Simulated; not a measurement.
Sn15+, 35 electrons, occupied as [Ar] 3d9 4s2 4p5 4f1 (not the ground configuration). Method: scalar-relativistic Kohn-Sham, PBE, spin-unpolarised, spherical densities, finite nucleus; Fermi nuclear charge, rms radius 4.6519 fm; computed with a radial shooting solver on a logarithmic mesh with Libxc functionals.

Unscreened Slater integrals over Kohn-Sham orbitals (hartree).

integral     value
F0(4f,4f)   1.0645
F2(4f,4f)  0.56150
F4(4f,4f)  0.36601
F6(4f,4f)  0.26770
F0(4f,4p)   1.1067
F2(4f,4p)  0.57636
G2(4f,4p)  0.50984
G4(4f,4p)  0.36032
F0(4f,4s)   1.1273
G3(4f,4s)  0.43006
F0(4f,3d)   1.3511
F2(4f,3d)  0.34910
F4(4f,3d)  0.16866
G1(4f,3d)  0.26233
G3(4f,3d)  0.15378
G5(4f,3d)  0.10622
F0(4p,4p)   1.1646
F2(4p,4p)  0.61579
F0(4p,4s)   1.1868
G1(4p,4s)  0.81154
F0(4p,3d)   1.4861
F2(4p,3d)  0.39616
G1(4p,3d)  0.12913
G3(4p,3d)  0.12810
F0(4s,4s)   1.2110
F0(4s,3d)   1.5292
G2(4s,3d)  0.13542
F0(3d,3d)   2.9622
F2(3d,3d)   1.4898
F4(3d,3d)  0.95367

Derived for the open shells (J is the average intra-shell exchange parameter used in DFT+U). 3d: Racah B = F2/49 - 5 F4/441 = 0.01959 hartree, C = 35 F4/441 = 0.07569 hartree, C/B = 3.86, F4/F2 = 0.640, J = (F2 + F4)/14 = 0.1745 hartree. 4p: J = F2/5 = 0.1232 hartree. 4f: F4/F2 = 0.652, F6/F2 = 0.477, J = (286 F2 + 195 F4 + 250 F6)/6435 = 0.04645 hartree.

Cost: the run behind this needed 0.09 s (wall time) on one thread (processor not recorded).
